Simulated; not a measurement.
Species: Th I. Configuration: [Rn] 6d2 7s1 7p1 (not the ground configuration). Calculated with a radial shooting solver on a logarithmic mesh with Libxc functionals: scalar-relativistic Kohn-Sham, r2SCAN, spin-polarised, spherical densities, finite nucleus; open shells are filled with parallel spins first (spin-orbit coupling, left out, can overturn this in heavy ions); meta-GGA in the generalised Kohn-Sham scheme; Fermi nuclear charge, rms radius 5.7848 fm. Some entries of the table are withheld. Estimate them.

orbital  occ.  eigenvalue (eV)  <1/r> (bohr^-1)  <r> (bohr)
1s up       1        -110037.7            117.9     0.01410
1s down     1        -110037.7            117.9     0.01410
2s up       1        -20442.17            27.80     0.05922
2s down     1        -20442.12            27.80     0.05922
2p up       3        -17115.09            23.49     0.05487
2p down     3        -17115.05            23.49     0.05487
3s up       1        -5138.854            10.28      0.1526
3s down     1        -5138.840            10.28      0.1526
3p up       3        -4206.317            9.053      0.1564
3p down     3        -4206.301            9.053      0.1564
3d up       5        -3365.501            8.411      0.1423
3d down     5        -3365.468            8.411      0.1423
4s up       1        -1301.407            4.468      0.3317
4s down     1        -1301.365            4.468      0.3317
4p up       3        -995.3261            3.958      0.3561
4p down     3        -995.2894            3.957      0.3561
4d up       5        -675.5168            3.571      0.3705
4d down     5        -675.4708            3.571      0.3705
4f up       7        -333.6953            3.219      0.3704
4f down     7        -333.6429            3.219      0.3703
5s up       1        -288.5779            1.985      0.6992
5s down     1        -288.4283            1.985      0.6993
5p up       3        -195.4530            1.721      0.7853
5p down     3        -195.3153            1.721      0.7855
5d up       5              (1)            1.420      0.9290
5d down     5              (2)            1.420      0.9288
6s up       1         -48.1029           0.8482       1.550
6s down     1         -47.7311           0.8540       1.540
6p up       3         -25.4994           0.6815       1.893
6p down     3         -24.5892           0.6954       1.856
7s up       1          -5.9780           0.3177       3.970
6d up       2          -4.6281           0.4194       3.070
7p up       1          -2.1820           0.2324       5.384

Answer. 
(1) 5d up eigenvalue (eV): -93.7381
(2) 5d down eigenvalue (eV): -93.5985

Time and hardware: the calculation behind this took 0.35 s (wall time) on one thread (processor not recorded).
